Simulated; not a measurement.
Species: Lr LXXX. Configuration: [Ar] 3d6.

Calculated with a radial shooting solver on a logarithmic mesh with Libxc functionals: non-relativistic Kohn-Sham, LDA (Slater exchange, Perdew-Wang correlation), spin-unpolarised, spherical densities, point nucleus; relativity is left out, which matters for an element this heavy.

Energy parts (hartree):
part                       energy
total                 -26604.0684
kinetic                26601.4145
electron-nucleus      -55938.2183
Hartree                 3001.8811
exchange-correlation    -269.1456

Orbitals (lengths in bohr, moments of r in powers of bohr):
orbital,occ.,eigenvalue (hartree),<r>
1s,2,-4894.410,0.01467
2s,2,-1050.747,0.06083
2p,6,-1028.865,0.05120
3s,2,-417.5501,0.1447
3p,6,-407.8092,0.1362
3d,6,-390.9262,0.1168

The highest occupied level is 3d at -10637.6 eV. The density falls to 0.001 e/bohr^3 at r = 0.45 bohr. Virial ratio -V/T = 2.00010. Summed over all electrons, <r^2> = 0.2984 bohr^2, which gives a Langevin (diamagnetic) susceptibility term of -0.236 x 10^-6 cm^3/mol. The electron density at the nucleus is 7.868e+05 e/bohr^3. For comparison, the ionisation energy in NIST's Atomic Spectra Database is 10720 eV (theoretical). In exact Kohn-Sham theory the highest level is minus the ionisation energy, but local and semilocal functionals leave it too shallow, through self-interaction and a potential that decays too fast; potentials with the right tail come closer.

Beside tabulated values, note that spin-unpolarised runs miss the spin-polarisation part of the exchange energy of open shells.

The run behind this took 0.05 s of wall time on one thread (processor not recorded).
